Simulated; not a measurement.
`BCCOC` + `CCNC(C)(C)C` → `BN(CC)C(C)(C)C` + `CCOC`  (ligand exchange at a B–C bond)

Isolated molecules relaxed with PBE0-D4/def2-TZVP; ΔE leaves out vibrations. CCSD(T)/CBS is the MP2 limit (def2-TZVPP, def2-QZVPP) plus CCSD(T) − MP2 in def2-TZVPP, frozen cores. Functionals use def2-TZVPP. One conformer a species, not always the lowest.

`BCCOC`:

Cartesian coordinates in Å:
```
B 0.565 -2.196 -1.115
C 0.409 -1.255 0.106
C -0.062 0.152 -0.164
O -0.157 0.857 1.048
C -0.589 2.176 0.866
H 0.312 -1.840 -2.232
H 0.948 -3.319 -0.949
H -0.270 -1.748 0.820
H 1.366 -1.236 0.649
H 0.637 0.665 -0.844
H -1.041 0.138 -0.668
H 0.104 2.744 0.230
H -1.587 2.214 0.406
H -0.635 2.648 1.848
```

`CCNC(C)(C)C`:

```xyz
22

C     0.530   -1.760    1.878
C    -0.310   -0.512    1.649
N     0.316    0.500    0.817
C    -0.045    0.576   -0.599
C    -1.468    1.114   -0.719
C     0.916    1.574   -1.233
C     0.059   -0.762   -1.339
H     0.024   -2.454    2.556
H     0.737   -2.286    0.944
H     1.489   -1.498    2.335
H    -1.269   -0.790    1.206
H    -0.553   -0.071    2.624
H     1.323    0.450    0.908
H    -2.197    0.431   -0.276
H    -1.550    2.075   -0.209
H    -1.741    1.247   -1.769
H     1.948    1.213   -1.170
H     0.857    2.535   -0.719
H     0.680    1.725   -2.288
H    -0.613   -1.509   -0.909
H     1.079   -1.153   -1.294
H    -0.211   -0.645   -2.392
```

`BN(CC)C(C)(C)C`:

Z-matrix (Å, degrees):
```
C
N 1 1.467
C 1 1.518 2 113.4
H 1 1.091 2 109.6 3 -123.1
H 1 1.092 2 108.3 3 121.4
B 2 1.388 1 117.8 3 -76.7
C 2 1.478 1 116.1 3 104.9
H 3 1.093 1 110.4 2 179.0
H 3 1.091 1 111.7 2 -60.5
H 3 1.092 1 110.2 2 59.6
H 6 1.200 2 117.4 1 -1.1
H 6 1.192 2 122.5 1 179.0
C 7 1.531 2 109.4 1 67.6
C 7 1.522 2 111.1 1 -173.1
C 7 1.530 2 110.5 1 -53.3
H 13 1.092 7 112.3 2 -61.0
H 13 1.092 7 110.2 2 59.7
H 13 1.092 7 110.2 2 179.2
H 14 1.091 7 111.5 2 58.5
H 14 1.090 7 111.9 2 -62.7
H 14 1.092 7 108.7 2 177.9
H 15 1.092 7 109.6 2 -179.8
H 15 1.091 7 112.4 2 60.8
H 15 1.092 7 110.6 2 -60.6
```

`CCOC`:

Z-matrix (Å, degrees):
```
C
C 1 1.507
H 1 1.092 2 110.6
H 1 1.092 2 110.6 3 -119.9
H 1 1.092 2 110.4 3 120.0
O 2 1.405 1 108.9 3 59.9
H 2 1.102 1 110.6 3 -60.9
H 2 1.102 1 110.6 3 -179.2
C 6 1.399 2 112.4 1 180.0
H 9 1.090 6 107.7 2 -180.0
H 9 1.100 6 111.6 2 60.6
H 9 1.100 6 111.6 2 -60.6
```

```tsv
level	ΔE (kJ/mol)	difference from CCSD(T)/CBS
LDA (SPW92)	-163.3	-9.6
B97M-V	-147.0	6.7
B2PLYP	-150.7	3.0
LC-ωPBE	-144.4	9.3
MP2/def2-SVP	-169.0	-15.3
CCSD(T)/def2-SVP	-167.5	-13.8
HF/def2-TZVPP	-128.6	25.1
SCS-MP2/def2-TZVPP	-155.3	-1.6
MP2/CBS(def2)	-157.4	-3.7
CCSD/CBS(def2)	-148.7	5.0
CCSD(T)/CBS	-153.7	0
```

Largest T1 diagnostic among the species: 0.011.

In def2-TZVPP, CCSD(T) changes the Hartree–Fock value by −27.3 kJ/mol (the triples alone add −5.1 kJ/mol) and MP2 changes it by −30.9 kJ/mol. At CCSD(T), def2-SVP lies −13.8 kJ/mol from the extrapolated value and def2-TZVPP −2.1 kJ/mol.

CCSD(T)/CBS has its own doubt, a few kJ/mol and more with outer-core shells, so smaller differences from it don't rank the levels.

Wall times of runs on species here (12 to 24 atoms): PBE0-D4/def2-TZVPP single point (4 runs), 2.3 to 4.3 s each on 2 to 4 threads, plus one NVIDIA H100 GPU for 2 of the runs; LC-wPBE/def2-TZVPP single point (3 runs), 2.3 to 4.1 s each on 3 to 4 threads, plus one NVIDIA H100 GPU for 2 of the runs; B97M-V/def2-TZVPP single point (4 runs), 3.5 to 16 s each on 2 to 4 threads, plus one NVIDIA H100 GPU for 2 of the runs; MP2/def2-QZVPP single point (4 runs), 7.5 to 48 s each on 2 to 4 threads, plus one NVIDIA H100 GPU for 2 of the runs; CCSD(T)/def2-TZVPP single point (4 runs), 43 s to 2.8 min each on 2 to 4 threads, plus one NVIDIA H100 GPU for 2 of the runs; PBE0-D4/def2-TZVP vibrational analysis (2 runs), 2.5 to 5.2 min each on 2 to 4 threads. They ran on AMD EPYC 7R13 or Intel Xeon at 2.6 GHz (where recorded). Some hosts and some GPUs were shared with other jobs. The program was a development build.
